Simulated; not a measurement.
Species: the californium ion Cf+. Configuration: [Rn] 5f10 7s1.

All-electron calculation, Dirac Kohn-Sham, PBE, spin-unpolarised, spherical densities, finite nucleus; open shells fill j = l - 1/2 first; Fermi nuclear charge, rms radius 5.84 fm (estimated from 0.836 A^(1/3) + 0.57 fm). Program: a radial shooting solver on a logarithmic mesh with Libxc functionals.

Energy parts (eV):
| part | energy |
|---|---|
| total | -900027.74 |
| kinetic | 1142371.73 |
| electron-nucleus | -2359915.13 |
| Hartree | 332186.60 |
| exchange-correlation | -14670.94 |

Orbitals (lengths in bohr, moments of r in powers of bohr; <r^-3> diverges for s and p1/2):
[
 {"orbital": "1s1/2", "occ.": "2", "eigenvalue (eV)": "-135112.9", "<r^-3>": "-", "<1/r>": "137.7"},
 {"orbital": "2s1/2", "occ.": "2", "eigenvalue (eV)": "-25864.50", "<r^-3>": "-", "<1/r>": "35.37"},
 {"orbital": "2p1/2", "occ.": "2", "eigenvalue (eV)": "-25031.33", "<r^-3>": "-", "<1/r>": "35.41"},
 {"orbital": "2p3/2", "occ.": "4", "eigenvalue (eV)": "-19765.52", "<r^-3>": "44570", "<1/r>": "24.53"},
 {"orbital": "3s1/2", "occ.": "2", "eigenvalue (eV)": "-6662.623", "<r^-3>": "-", "<1/r>": "12.77"},
 {"orbital": "3p1/2", "occ.": "2", "eigenvalue (eV)": "-6274.015", "<r^-3>": "-", "<1/r>": "12.70"},
 {"orbital": "3p3/2", "occ.": "4", "eigenvalue (eV)": "-5040.720", "<r^-3>": "11370", "<1/r>": "9.809"},
 {"orbital": "3d3/2", "occ.": "4", "eigenvalue (eV)": "-4425.524", "<r^-3>": "2037", "<1/r>": "9.713"},
 {"orbital": "3d5/2", "occ.": "6", "eigenvalue (eV)": "-4184.899", "<r^-3>": "1506", "<1/r>": "9.171"},
 {"orbital": "4s1/2", "occ.": "2", "eigenvalue (eV)": "-1762.060", "<r^-3>": "-", "<1/r>": "5.481"},
 {"orbital": "4p1/2", "occ.": "2", "eigenvalue (eV)": "-1581.807", "<r^-3>": "-", "<1/r>": "5.376"},
 {"orbital": "4p3/2", "occ.": "4", "eigenvalue (eV)": "-1250.146", "<r^-3>": "3108", "<1/r>": "4.387"},
 {"orbital": "4d3/2", "occ.": "4", "eigenvalue (eV)": "-964.1032", "<r^-3>": "529.7", "<1/r>": "4.213"},
 {"orbital": "4d5/2", "occ.": "6", "eigenvalue (eV)": "-904.5680", "<r^-3>": "380.3", "<1/r>": "4.022"},
 {"orbital": "4f5/2", "occ.": "6", "eigenvalue (eV)": "-527.7373", "<r^-3>": "97.58", "<1/r>": "3.778"},
 {"orbital": "4f7/2", "occ.": "8", "eigenvalue (eV)": "-511.4223", "<r^-3>": "90.52", "<1/r>": "3.706"},
 {"orbital": "5s1/2", "occ.": "2", "eigenvalue (eV)": "-405.4047", "<r^-3>": "-", "<1/r>": "2.477"},
 {"orbital": "5p1/2", "occ.": "2", "eigenvalue (eV)": "-331.8202", "<r^-3>": "-", "<1/r>": "2.366"},
 {"orbital": "5p3/2", "occ.": "4", "eigenvalue (eV)": "-247.6248", "<r^-3>": "784.2", "<1/r>": "1.989"},
 {"orbital": "5d3/2", "occ.": "4", "eigenvalue (eV)": "-139.6185", "<r^-3>": "113.6", "<1/r>": "1.769"},
 {"orbital": "5d5/2", "occ.": "6", "eigenvalue (eV)": "-127.1115", "<r^-3>": "80.06", "<1/r>": "1.693"},
 {"orbital": "6s1/2", "occ.": "2", "eigenvalue (eV)": "-62.2707", "<r^-3>": "-", "<1/r>": "1.028"},
 {"orbital": "6p1/2", "occ.": "2", "eigenvalue (eV)": "-40.6733", "<r^-3>": "-", "<1/r>": "0.9088"},
 {"orbital": "6p3/2", "occ.": "4", "eigenvalue (eV)": "-27.7967", "<r^-3>": "110.5", "<1/r>": "0.7423"},
 {"orbital": "5f5/2", "occ.": "6", "eigenvalue (eV)": "-11.2736", "<r^-3>": "10.22", "<1/r>": "1.151"},
 {"orbital": "5f7/2", "occ.": "4", "eigenvalue (eV)": "-9.6641", "<r^-3>": "9.082", "<1/r>": "1.111"},
 {"orbital": "7s1/2", "occ.": "1", "eigenvalue (eV)": "-9.3342", "<r^-3>": "-", "<1/r>": "0.3485"}
]

The highest occupied level is 7s1/2 at -9.334 eV. For comparison, the ionisation energy in NIST's Atomic Spectra Database is 12.0 eV (semi-empirical). In exact Kohn-Sham theory the highest level is minus the ionisation energy, but local and semilocal functionals leave it too shallow, through self-interaction and a potential that decays too fast; potentials with the right tail come closer.

Beside tabulated values, note that spin-unpolarised runs miss the spin-polarisation part of the exchange energy of open shells.

Time and hardware: the calculation behind this took 0.21 s of wall time on one thread (processor not recorded).
